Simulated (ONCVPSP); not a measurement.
**astatine (At): what ONCVPSP 4.0.1 does with a changed input**

Command:

```bash
oncvpsp.x < At.dat > At.out
```

Input:

```
# ATOM AND REFERENCE CONFIGURATION
# atsym  z   nc   nv     iexc    psfile
  At 85.00   10    5        4      upf
#
#   n    l    f
    1    0    2.00
    2    0    2.00
    2    1    6.00
    3    0    2.00
    3    1    6.00
    3    2   10.00
    4    0    2.00
    4    1    6.00
    4    2   10.00
    4    3   14.00
    5    0    2.00
    5    1    6.00
    5    2   10.00
    6    0    1.75
    6    1    5.25
#
# PSEUDOPOTENTIAL AND OPTIMIZATION
# lmax
    2
#
#   l,   rc,      ep,       ncon, nbas, qcut
    0    1.40    0.00    5    8    9.80
    1    1.70    0.00    3    7    6.30
    2    1.25    0.00    3    6    7.50
#
# LOCAL POTENTIAL
# lloc, lpopt,  rc(5),   dvloc0
    4    1    0.80    3.00
#
# VANDERBILT-KLEINMAN-BYLANDER PROJECTORs
# l, nproj, debl
    0    2    0.70
    1    3    0.00
    2    2    1.30
#
# MODEL CORE CHARGE
# icmod, fcfact, rcfact
    2    0.70    0.75
#
# LOG DERIVATIVE ANALYSIS
# epsh1, epsh2, depsh
   -8.00    5.00    0.04
#
# OUTPUT GRID
# rlmax, drl
    6.00    0.01
#
# TEST CONFIGURATIONS
# ncnf
    4
# nvcnf
#   n    l    f
    5
    5    0    2.00
    5    1    6.00
    5    2   10.00
    6    0    2.00
    6    1    5.00
#
    5
    5    0    2.00
    5    1    6.00
    5    2   10.00
    6    0    2.00
    6    1    4.00
#
    5
    5    0    2.00
    5    1    6.00
    5    2   10.00
    6    0    2.00
    6    1    3.00
#
    5
    5    0    2.00
    5    1    6.00
    5    2    9.00
    6    0    2.00
    6    1    6.00
#
```

Output (end):

```
    5    1    6.00    -4.3088877E+00
    5    2   10.00    -1.4705459E+00
    6    0    1.75    -7.2081985E-01
    6    1    5.25    -2.5085211E-01

Reference configufation results
  iterations    24
  all-electron total energy (Ha)   -2.28678084D+04

Begin loop to  construct optimized pseudo wave functions
and semi-local pseudopoentials for all angular momenta

Calculating optimized projector #   1

 for l=   0

    Fraction of norm inside rc  0.982096
    Optimizing pswf for qcut=   9.79 a_B^-1,  ecut=  47.88 Ha
    Residual kinetic energy error=  3.02D-05 Ha

    Energy error per electron        Cutoff
         Ha          eV             Ha
         0.01000     0.27211       32.48
         0.00100     0.02721       39.28
         0.00010     0.00272       44.65
         0.00001     0.00027       79.53

Calculating optimized projector #   2

 for l=   0

    Fraction of norm inside rc  0.175312
    Optimizing pswf for qcut=   9.79 a_B^-1,  ecut=  47.88 Ha
    Residual kinetic energy error=  4.18D-05 Ha

    Energy error per electron        Cutoff
         Ha          eV             Ha
         0.01000     0.27211       30.96
         0.00100     0.02721       39.12
         0.00010     0.00272       45.61
         0.00001     0.00027       70.74
oncvpsp: ERROR debl =   0.700
�������?
�[   0.000�k
for l=
```

Question: This input was made by a single change from one that runs to its end. What was changed?

Answer: The change: debl of l = 1 set to 0.00 Ha. The program stops during the generation: "oncvpsp: ERROR debl = 0.700".

Run times: of two timed runs behind this (1 unconverged or failed), the shorter lasted 0.32 s of wall time and the longer 4.9 s, on one thread (processor not recorded).
